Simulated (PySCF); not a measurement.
A species of formula C5H6F2 has this rotational fingerprint, computed with PySCF 2.14.0, PBE0-D3(BJ)/def2-SVP geometry optimisation, gas phase:

| Item | Value |
| --- | --- |
| Rotational constants | A = 5081, B = 1364, C = 1353 MHz |
| Dipole components | \|μa\| = 2.19 D, \|μb\| = 1.92 D, \|μc\| = 0.01 D |
| Inertial defect | -96.47 u·Å² |
| κ | -0.99 |

Question: Which candidate fits, each taken in the one conformer that was computed?
A. `CC#CC(C)(F)F`
B. `[F:1][CH2:2][CH2:3][C:4]1=[C:5]([F:6])[CH2:7]1` with F1–C2–C3–C4 177°, C2–C3–C4–C5 122°
C. `[CH2:1]=[C:2]([F:3])/[C:4]([F:5])=[CH:6]\[CH3:7]` with C1–C2–C4–F5 0°
D. `C[C@@]1(F)CC=C1F`
E. `[CH3:1][C:2]([F:3])([F:4])[C:5]1=[CH:6][CH2:7]1` with C1–C2–C5–C6 -115°
F. `[CH2:1]=[C:2]([F:3])[CH2:4][C:5](=[CH2:6])[F:7]` with C1–C2–C4–C5 121°, C2–C4–C5–C6 121°

Answer: A. It is CC#CC(C)(F)F. The candidates at the same level (rigid rotor, commonest isotopes):

```csv
SMILES,A (MHz),B (MHz),C (MHz),μa (D),μb (D),μc (D),Δ (u·Å²),point group,rotor
C=C(F)/C(F)=C\C,3539,2416,1449,0.67,0.18,0.00,-3.14,Cs,asymmetric top
CC(F)(F)C1=CC1,4293,2020,1895,0.94,0.42,1.68,-101.29,C1,asymmetric top
FCCC1=C(F)C1,7775,1066,991.2,0.29,0.62,0.07,-29.35,C1,near-prolate asymmetric top
CC#CC(C)(F)F,5081,1364,1353,2.19,1.92,0.01,-96.47,–,–
C[C@@]1(F)CC=C1F,3477,2563,2098,0.26,1.37,1.56,-101.60,C1,asymmetric top
C=C(F)CC(=C)F,4698,1767,1568,0.00,0.00,1.79,-71.29,C2,asymmetric top
```

`FCCC1=C(F)C1` has A 53 % too high; `C=C(F)CC(=C)F` has B 30 % too high; `CC(F)(F)C1=CC1` has B 48 % too high; `C[C@@]1(F)CC=C1F` has B 88 % too high; `C=C(F)/C(F)=C\C` has B 77 % too high. No structure here is proved a minimum.

Cost: 6 timed runs behind this (PBE0-D3(BJ)/def2-SVP geometry optimisation; inputs of 13 atoms) took 25 s to 1.8 min of wall time each (median 66 s), on one thread of various AMD EPYC and Arm Neoverse processors. The hosts were shared with other jobs.
